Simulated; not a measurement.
Reactions of `[CH3][AlH][SiH2]S`.

Program: an electronic-structure code. Geometries: PBE0-D4/def2-TZVP. ΔE: electronic, gas phase. CCSD(T)/CBS adds triple-zeta CCSD(T) − MP2 to the extrapolated MP2 energy (def2 sets, frozen cores). This one scheme is used for every species. Functionals use def2-TZVPP. Elements past krypton have def2 core potentials. For Ge, Se, Sn outer-core shells are correlated without core-valence functions, which leaves a few kJ/mol of doubt a bond. Scalar relativity is left out up to krypton. Each species was taken in one conformer, which may not be the lowest. Close contacts that the SMILES don't draw, and that count in the energies: S···Al 2.50 Å in `N[SiH2][AlH][SiH2]S`; H···Al 1.94 Å in `B[Se][AlH][CH3]`.

| reaction | CCSD(T)/CBS(def2) (kJ/mol) |
| --- | --- |
| `[CH3][AlH][SiH2]S` + `O[B](F)[GeH3]` → `[CH3][AlH][B](F)[GeH3]` + `O[SiH2]S` | ? |
| `[CH3][AlH][SiH2]S` + `FC[S][SnH3]` → `[CH3][AlH][S]CF` + `S[SiH2][SnH3]` | -82 |
| `[CH3][AlH][SiH2]S` + `N[SiH2]N[SiH](N)O` → `N[SiH2][AlH][SiH2]S` + `CN[SiH](N)O` | 154 |
| `[CH3][AlH][SiH2]S` + `N=C=O` → `[CH3][AlH][N]=C=O` + `[SiH3]S` | -150 |
| `[CH3][AlH][SiH2]S` + `O[SiH2]O` → `[CH3][AlH][OH]` + `O[SiH2][SiH2]S` | ? |
| `[CH3][AlH][SiH2]S` + `C#C` → `C#C[SiH2]S` + `[CH3][AlH2]` | -29 |
| `[CH3][AlH][SiH2]S` + `[NH2][AlH2]` → `[CH3][AlH][NH][AlH2]` + `[SiH3]S` | ? |
| `[CH3][AlH][SiH2]S` + `OBO[SiH2][SiH3]` → `[SiH3][SiH2]O[SiH2]S` + `[CH3][AlH][BH]O` | 73 |
| `[CH3][AlH][SiH2]S` + `B[Se]CF` → `B[Se][AlH][CH3]` + `FC[SiH2]S` | -151 |
| `[CH3][AlH][SiH2]S` + NH₃ → `N[SiH2]S` + `[CH3][AlH2]` | -45 |

(1) Fill in the missing values. (Estimate.)

Largest T1 diagnostic: 0.018, for `N=C=O`.

## Answers

(1) The calculation gave: `[CH3][AlH][SiH2]S` + `O[B](F)[GeH3]` → `[CH3][AlH][B](F)[GeH3]` + `O[SiH2]S`: +96.9 kJ/mol; `[CH3][AlH][SiH2]S` + `O[SiH2]O` → `[CH3][AlH][OH]` + `O[SiH2][SiH2]S`: -23.7 kJ/mol; `[CH3][AlH][SiH2]S` + `[NH2][AlH2]` → `[CH3][AlH][NH][AlH2]` + `[SiH3]S`: -96.3 kJ/mol.

Wall times of runs on species here (4 to 15 atoms): PBE0-D4/def2-TZVPP single point (29 runs), 0.4 to 6 s each on 2 to 4 threads, plus one NVIDIA H100 GPU for one of the runs; PBE0-D4/def2-TZVP vibrational analysis (21 runs), 6 s to 3.9 min each on 2 to 4 threads. They ran on various AMD EPYC, Arm Neoverse and Intel Xeon processors (where recorded). Some hosts and some GPUs were shared with other jobs. The program was a development build.
